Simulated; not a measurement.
Spin polarisation of the 6d3 shell in Db. Start: [Rn] 5f14 6d(up 1.5, down 1.5) 7s2; electrons of 6d are moved from spin down to spin up, other shells keep equal spins. Calculated with a radial shooting solver on a logarithmic mesh with Libxc functionals: non-relativistic Kohn-Sham, BLYP, spin-polarised, spherical densities, point nucleus. Estimate the energy gained and the exchange splitting at a moment of 3 Bohr magnetons.

Answer. At moment 3 the spin-polarisation energy is -1.016 eV and the 6d exchange splitting 1.326 eV, that is 0.442 eV per Bohr magneton; E = -I m^2/4 would give I = 0.452 eV.

Cost: of two timed runs behind this, the shorter took 0.26 s of wall time and the longer 0.27 s, on one thread (processor not recorded).
